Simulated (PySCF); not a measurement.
**Correlation energy of Rn²⁺ (radon, charge +2)**

[Xe] 4f14 5d10 6s2 6p3 6d1, high-spin 5D determinant (an excited configuration). Calculation: PySCF 2.14, in aug-cc-pVTZ-PP with one added diffuse shell each of d, f type with ECP60MDF (6s5p5d3f, 67 functions); scalar relativity through the core potential. Frozen: 5s2 5p6 5d10; 6 electrons correlated.

```
  level  correlation energy (mhartree)
   CCSD                         -74.06
    (T)                          -1.53
CCSD(T)                         -75.59
```

Diagnostics: T1 = 0.0046, D1 = 0.0092, largest double amplitude 0.034.

Q: Is a single reference adequate?

A: Yes, within this model without spin-orbit coupling: T1 lies below 0.03 and no double amplitude reaches 0.07.

Spin-orbit coupling is strong in this species, so the high-spin LS determinant is a model state.
